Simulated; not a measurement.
Results of a calculation; reference values are marked as such.
Mt, 109 electrons, occupied as [Rn] 5f14 6d8 7s1 (a chosen configuration; the ground configuration is not known). Level of theory: scalar-relativistic Kohn-Sham, PBEsol, spin-polarised, spherical densities, point nucleus; open shells are filled with parallel spins first (spin-orbit coupling, left out, can overturn this in heavy ions) (a radial shooting solver on a logarithmic mesh with Libxc functionals).

Local quantities along the radius. ELF = 1/(1 + alpha^2) is the electron localisation function; alpha = (tau - tau_W)/tau_unif compares the Pauli kinetic energy density with that of the uniform gas (summed over spins); -r V(r) is the screened charge that the Kohn-Sham potential of spin up presents (atomic units); s = |grad rho|/(2 (3 pi^2)^(1/3) rho^(4/3)) is the reduced gradient; 4 pi r^2 rho is in e/bohr. tau is taken from the large components.

r (bohr)	ELF	alpha	-r V(r)	s	4 pi r^2 rho
0.0005464	1.000	0.01130	108.6	1.326	31.98
0.0007585	1.000	0.01415	108.4	1.115	45.30
0.001061	1.000	0.01847	108.1	0.9557	63.43
0.001485	0.999	0.02534	107.7	0.8437	86.39
0.002062	0.999	0.03677	107.2	0.7734	112.5
0.002885	0.997	0.05878	106.5	0.7375	139.8
0.004037	0.989	0.1055	105.5	0.7360	161.6
0.005604	0.957	0.2131	104.3	0.7632	170.0
0.007842	0.804	0.4944	102.6	0.7931	161.6
0.01089	0.466	1.070	100.4	0.7264	145.8
0.01523	0.338	1.400	97.58	0.4617	147.2
0.02132	0.563	0.8807	93.95	0.2859	184.5
0.02959	0.751	0.5753	89.49	0.3494	224.0
0.04141	0.618	0.7860	83.84	0.4737	209.4
0.05749	0.348	1.369	77.20	0.3479	178.8
0.08044	0.593	0.8284	69.31	0.2012	213.0
0.1126	0.643	0.7448	60.36	0.3821	206.9
0.1563	0.334	1.412	50.89	0.2928	151.3
0.2187	0.661	0.7164	41.00	0.2114	173.3
0.306	0.542	0.9188	31.56	0.5005	115.4
0.4248	0.355	1.347	23.23	0.2541	67.84
0.5944	0.645	0.7419	15.72	0.3246	65.55
0.8251	0.468	1.067	9.896	0.4821	37.73
1.155	0.502	0.9965	5.823	0.5143	19.84
1.616	0.495	1.010	3.264	0.6612	9.664
2.243	0.405	1.212	1.851	0.8452	4.175
3.139	0.292	1.556	1.084	1.325	1.430
4.392	0.085	3.288	0.5893	2.678	0.2913
6.097	0.006	12.66	0.3792	6.559	0.03102
8.532	0.000	99.19	0.1684	22.21	0.001274

On this mesh the ELF has minima near r = 0.015, 0.057, 0.16, 0.36, 0.98 bohr, which separate the shells, and maxima near 0.030 (0.75), 0.095 (0.69), 0.26 (0.70), 0.59 (0.64), 1.4 (0.53).

Self-consistent cycle (total energy in hartree, residual of the potential): 1: -43690.75781, 2e+01; 2: -43695.77785, 1e+01; 3: -43693.41835, 2e+00; 4: -43692.33857, 2e-01; 5: -43692.35009, 1e-02; 6: -43692.34984, 7e-03; 7: -43692.35198, 2e-03; 8: -43692.35202, 3e-03; 9: -43692.35203, 7e-04; 10: -43692.35203, 1e-05; 11: -43692.35203, 9e-06; 12: -43692.35203, 1e-07; 13: -43692.35203, 5e-08; 14: -43692.35203, 9e-10.

Run time: the run behind this took 0.42 s on one thread (processor not recorded).
